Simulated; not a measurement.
The gradient vanishes at this geometry of H10Si5 (point group C2v).

```xyz
15

Si     1.7103     0.3048     0.2667
Si    -0.0171    -0.9169    -0.8810
Si    -1.6988     0.3102     0.3272
Si    -3.8943    -0.3127    -0.2384
Si     3.8823    -0.3235    -0.3780
H      1.5358     1.7786     0.0131
H      1.5656     0.0955     1.7507
H     -1.5014     0.1023     1.8053
H     -1.5295     1.7832     0.0655
H     -4.1256    -0.0853    -1.7008
H     -4.9220     0.4627     0.5276
H     -4.0967    -1.7700     0.0432
H      4.0908    -1.7814    -0.1045
H      4.9390     0.4488     0.3508
H      4.0615    -0.0960    -1.8477
```
Charge 0, spin multiplicity 1.

A frequency calculation with PBE/def2-TZVP, restricted follows. What does it show?

Saddle of order 2, 109i, 88i cm⁻¹. Modes (cm⁻¹): 109i, 88i, 51, 74, 96, 96 (the lowest ones). The lowest imaginary mode moves mainly H7, H8, H9, H6. Stepping along it and relaxing lowers the energy by 15.0 kcal/mol: the chain folds, bringing the SiH3 group of Si4 close to the divalent Si2, and the point group is then C1 (minimum). Another start of this set ends 37.8 kcal/mol lower than the final point ([SiH2]1[SiH2][SiH2][SiH2][SiH2]1; C1).
